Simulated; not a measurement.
A set of 12 reactions (bond dissociation), with CCSD(T)/CBS values in kJ/mol:

| reaction | ΔE |
| --- | --- |
| `[Cl][SnH2][GeH3]` → Cl• + `[GeH3][SnH2]`• | 400.5 |
| `C[N](C)[InH2]` → H• + `C[N](C)[InH]`• | 324.3 |
| `[F][InH][CH2]I` → `[CH2]I`• + `[F][InH]`• | 284.2 |
| `O[SiH2]N[SiH2][SiH3]` → `[NH][SiH2]O`• + `[SiH2][SiH3]`• | 467.9 |
| `[GaH2][AsH2]` → `[AsH2]`• + `[GaH2]`• | 293.0 |
| `[OH][Ge]([OH])([F])[F]` → F• + `[OH][Ge]([OH])[F]`• | 565.5 |
| `O[SiH2]N[SiH3]` → `[NH][SiH2]O`• + `[SiH3]`• | 483.6 |
| `C[O][Ga]([F])[SH]` → F• + `C[O][Ga][SH]`• | 553.7 |
| `C[CH2][AlH][CH3]` → `[CH2][AlH][CH3]`• + `[CH3]`• | 364.5 |
| `C[O][AlH][Cl]` → `[CH3]`• + `[O][AlH][Cl]`• | 430.5 |
| `O[SiH2]C[Si](O)(O)O` → `[CH2][SiH2]O`• + `O[Si](O)O`• | 438.9 |
| `O[SiH2]S[Si](O)(O)O` → `O[Si](O)(O)[S]`• + `O[SiH2]`• | 416.8 |

Program: an electronic-structure code. Geometries: PBE0-D4/def2-TZVP. ΔE: electronic, gas phase. CCSD(T)/CBS adds triple-zeta CCSD(T) − MP2 to the extrapolated MP2 energy (def2 sets, frozen cores). This one scheme is used for every species, atoms too. Functionals use def2-TZVPP. B3LYP here is the variant with VWN-RPA as its local correlation; programs differ in this. No spin–orbit coupling; open shells (•) take unrestricted orbitals. Spin–orbit coupling would lower the free atoms: a little for Cl, F. def2 core potentials past Kr. For As, Ga, Ge, I, In, Sn outer-core shells are correlated without core-valence functions, so the limit isn't a true one: a few kJ/mol of doubt a bond, and 10 to 20 or more in all where bonds break to atoms. Scalar relativity is left out up to krypton. One conformer a species, not always the lowest.

Give the mean, mean absolute and largest difference (level minus CCSD(T)/CBS, kJ/mol) for: PBE-D4, r2SCAN-D4, B3LYP-D4, ωB97M-V, r2SCAN, PBE0, B3LYP, MP2/def2-TZVPP, SCS-MP2/def2-TZVPP, CCSD(T)/def2-TZVPP, SCS-MP2/def2-QZVPP, HF/CBS(def2), MP2/CBS(def2), CCSD/CBS(def2). (An estimate is asked.)

The calculation gave: 
```json
{"level": "PBE-D4", "mean": "-19.1", "mean absolute": "19.8", "largest": "-34.6"}
{"level": "r2SCAN-D4", "mean": "-29.9", "mean absolute": "29.9", "largest": "-45.6"}
{"level": "B3LYP-D4", "mean": "-27.4", "mean absolute": "27.4", "largest": "-43.9"}
{"level": "ωB97M-V", "mean": "-7.1", "mean absolute": "9.4", "largest": "-21.7"}
{"level": "r2SCAN", "mean": "-32.0", "mean absolute": "32.0", "largest": "-47.4"}
{"level": "PBE0", "mean": "-27.3", "mean absolute": "27.3", "largest": "-37.7"}
{"level": "B3LYP", "mean": "-39.8", "mean absolute": "39.8", "largest": "-56.4"}
{"level": "MP2/def2-TZVPP", "mean": "7.6", "mean absolute": "11.8", "largest": "21.9"}
{"level": "SCS-MP2/def2-TZVPP", "mean": "-1.5", "mean absolute": "5.6", "largest": "-13.8"}
{"level": "CCSD(T)/def2-TZVPP", "mean": "-13.7", "mean absolute": "13.7", "largest": "-24.5"}
{"level": "SCS-MP2/def2-QZVPP", "mean": "7.0", "mean absolute": "8.2", "largest": "14.9"}
{"level": "HF/CBS(def2)", "mean": "-133.6", "mean absolute": "133.6", "largest": "-168.5"}
{"level": "MP2/CBS(def2)", "mean": "21.2", "mean absolute": "23.0", "largest": "34.6"}
{"level": "CCSD/CBS(def2)", "mean": "-9.6", "mean absolute": "9.6", "largest": "-13.1"}
```

The largest T1 diagnostic in the set is 0.021, for `[F][InH]`• (customary mark 0.045).

CCSD(T)/CBS is a level of theory with its own doubt, and the functionals carry their triple-zeta basis error, so these figures describe this set and don't rank the functionals.

Wall times of runs on species here (3 to 15 atoms): PBE-D4/def2-TZVPP single point (30 runs), 0.45 to 8 s each on 2 to 4 threads, plus one NVIDIA H100 GPU for 3 of the runs; B3LYP-D4/def2-TZVPP single point (30 runs), 0.45 to 14 s each on 2 to 4 threads, plus one NVIDIA H100 GPU for 3 of the runs; B97M-V/def2-TZVPP single point (25 runs), 1.1 to 22 s each on 2 to 4 threads; MP2/def2-QZVPP single point (24 runs), 2.9 to 60 s each on 2 to 4 threads, plus one NVIDIA H100 GPU for 7 of the runs; PBE0-D4/def2-TZVP relaxation (30 runs), 1.4 s to 2.3 min each on 2 to 4 threads, plus one NVIDIA H100 GPU for 5 of the runs; PBE0-D4/def2-TZVP vibrational analysis (24 runs), 3.1 s to 3.4 min each on 2 to 4 threads, plus one NVIDIA H100 GPU for one of the runs. They ran on various AMD EPYC, Arm Neoverse and Intel Xeon processors (where recorded). Some hosts and some GPUs were shared, and the program was a development build.
